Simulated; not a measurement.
`[CH3][In]([NH2])[Br]` + H₂O → `[CH3][In]([NH2])[OH]` + HBr at 500 K and 1 bar (formal hydrolysis of the In–Br bond).

Calculated with an electronic-structure code (gas phase, PBE0-D4/def2-TZVP geometries, no zero-point term in ΔE). CCSD(T)/CBS adds triple-zeta CCSD(T) − MP2 to the extrapolated MP2 energy (def2 sets, frozen cores). This one scheme is used for every species. Elements past krypton have def2 core potentials. For Br, In outer-core shells are correlated without core-valence functions, which leaves a few kJ/mol of doubt a bond. Scalar relativity is left out up to krypton. One conformer a species, not always the lowest.

| species | CCSD(T)/CBS energy (Eh) | H − E (kJ/mol) | S (J/(mol·K)) |
| --- | --- | --- | --- |
| `[CH3][In]([NH2])[Br]` | -2858.97077 | 208.4 | 445.9 |
| H₂O | -76.37941 | 73.2 | 206.3 |
| `[CH3][In]([NH2])[OH]` | -361.38627 | 242.4 | 444.2 |
| HBr | -2573.91920 | 30.5 | 213.7 |

H − E and S are ideal-gas, rigid-rotor, harmonic terms from PBE0-D4/def2-TZVP, for one conformer and one mirror image of each species. 1 Eh = 2625.50 kJ/mol, R = 8.31446 J/(mol·K).

**Question.** By hand: ΔE, ΔH, ΔS and ΔG.

**Answer.** ΔE = (-361.38627) + (-2573.91920) − (-2858.97077) − (-76.37941) = 0.04471 Eh = 117.4 kJ/mol. Δ(H − E) = 242.4 + 30.5 − 208.4 − 73.2 = -8.7, so ΔH = 108.7 kJ/mol. ΔS = 444.2 + 213.7 − 445.9 − 206.3 = 5.7 J/(mol·K). ΔG = 108.7 − 500 × (5.7)/1000 = 105.9 kJ/mol.

**Question.** By hand: the equilibrium constant, and the temperature at which ΔG would vanish if ΔH and ΔS stayed fixed.

**Answer.** log₁₀ K = −ΔG/(RT ln 10) = -11.1. ΔG = 0 at ΔH/ΔS = 19070 K, far beyond where these terms or the molecules hold.

The number of gas molecules stays the same, so ΔS is small and ΔH decides. A doubt of 5 kJ/mol in ΔE shifts log₁₀ K by 0.5 here. Other conformers and mirror images would add mixing entropy, several J/(mol·K) or more a flexible species. Modes under 60 cm⁻¹, often nearly free rotors, make the harmonic entropy too high. These are equilibria of isolated gas molecules and say nothing of rates. Largest T1 diagnostic: 0.015 (customary marks: 0.02 for closed shells, 0.045 for open ones).

Wall times of runs on species here (2 to 10 atoms): PBE0-D4/def2-TZVP relaxation (4 runs), 0.8 to 66 s each; PBE0-D4/def2-TZVP vibrational analysis (4 runs), 0.8 to 89 s each. They ran on 2 to 4 threads of various AMD EPYC, Arm Neoverse and Intel Xeon processors (where recorded). Some hosts were shared, and the program was a development build.
